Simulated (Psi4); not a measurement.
H₂O₂Se (SMILES O[Se]O), singlet, geometry from GFN2-xTB.

Input for Psi4:
```
memory 2 GB

molecule {
0 1
  Se    0.09261166   -0.11182991    0.38052706
  O     1.02218261    0.88282702   -0.77958701
  H     0.76709646    1.80999558   -0.74354247
  O    -1.26023194   -0.62985745   -0.66864923
  H    -2.01149812   -0.03153529   -0.60848763
}

set basis cc-pvdz

energy('pbe')
print_variables()
```

Task: What does this run give for the dipole moment, total energy, nuclear repulsion energy, number of basis functions?

Result: 
```
Property                          Result
-------------------------  -------------
dipole moment                     2.83 D
total energy               -2552.6250 Eh
nuclear repulsion energy     200.3950 Eh
number of basis functions             65
```

Task: Roughly what does it cost on one core?

Result: roughly 12 core-seconds.
